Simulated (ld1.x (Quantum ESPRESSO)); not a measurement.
# Before and after: TM potential for Cf (Z = 98)

```
Element                 : californium
Generator               : ld1.x (Quantum ESPRESSO) 7.5
Type                    : norm-conserving Troullier–Martins (Kleinman–Bylander form)
Functional              : PBE
Relativity              : scalar-relativistic
Frozen core             : [Xe] 4f14 5d10
Valence charge          : 20
Reference configuration : 5f9 6s2 6p6 6d0 7s0 7p0 (charge +3)
Partial waves           : 6p (bound): rc 1.75 bohr; 6d (bound, empty): rc 3.25 bohr; 5f (bound): rc 1.10 bohr; 6s (bound): rc 1.50 bohr
Local potential         : the s channel
Core correction         : a·sin(br)/r model core, default radius (core density twice the valence density)
```

Change: wave 5f (bound): rc 1.10 bohr becomes 5f (bound): rc 1.64 bohr.

Cutoffs: the cutoffs (Ry, on a coarse ladder) from which the occupation-weighted sum of valence levels, in a spherical-Bessel basis at the reference potential, stays within 10 and 1 mRy of its value at 400 Ry; they do not see the model core or the augmentation charge, which bear on the density cutoff. Errors are all-electron minus pseudo energies relative to the spin-unpolarised reference configuration.

**Question.** What does the change do?

**Answer.** The potential gets softer (180 Ry and 230 Ry → 120 Ry and 200 Ry); the number of tests with a reliable result goes from 7 to 6; of the 6 tests that both files solve, the error grows in 1 and shrinks in 3 by more than 15 % and 0.3 meV (median size 70.4 → 66.7 meV); neither file shows a bound ghost. A larger radius leaves more room for a smooth pseudo-wave, so fewer plane waves are needed.

| quantity | base | changed |
| --- | --- | --- |
| cutoff, loose | 180 Ry | 120 Ry |
| cutoff, tight | 230 Ry | 200 Ry |
| loose cutoff by channel (10 mRy a level) | p 30 Ry, f 160 Ry, s 55 Ry | p 30 Ry, f 100 Ry, s 55 Ry |
| bound ghosts | none | none |
| tests with a reliable result | 7 of 7 | 6 of 7 |
| error for 5f10 6s2 6p6 6d0 7s2 7p0, meV [ΔE -44.42 eV] | +121 | +132 |
| error for 5f10 6s2 6p6 6d0 7s1 7p0, meV [ΔE -37.82 eV] | +54 | +68 |
| error for 5f10 6s2 6p6 6d0 7s0 7p0, meV [ΔE -25.49 eV] | -83 | -66 |
| error for 5f10 6s2 6p6 6d0 7s0 7p2, meV [ΔE -37.61 eV] | -50 | -35 |
| error for 5f10 6s2 6p6 6d0 7s0 7p1, meV [ΔE -33.52 eV] | -57 | -42 |
| error for 5f9 6s2 6p6 6d0 7s2 7p0, meV [ΔE -34.43 eV] | +380 | +379 |
| s: phases at 3.56 bohr within 0.05 rad from the reference energy up to (Ry; the scan ends near 5) | n/a | n/a |
| p: phases at 3.56 bohr within 0.05 rad from the reference energy up to (Ry; the scan ends near 5) | -1.3 | -1.3 |
| d: phases at 3.56 bohr within 0.05 rad from the reference energy up to (Ry; the scan ends near 5) | -0.1 | -0.1 |
| f: phases at 3.56 bohr within 0.05 rad from the reference energy up to (Ry; the scan ends near 5) | n/a | n/a |

Time and hardware: two timed runs behind this took 3.2 s of wall time each, on one thread (processor not recorded).
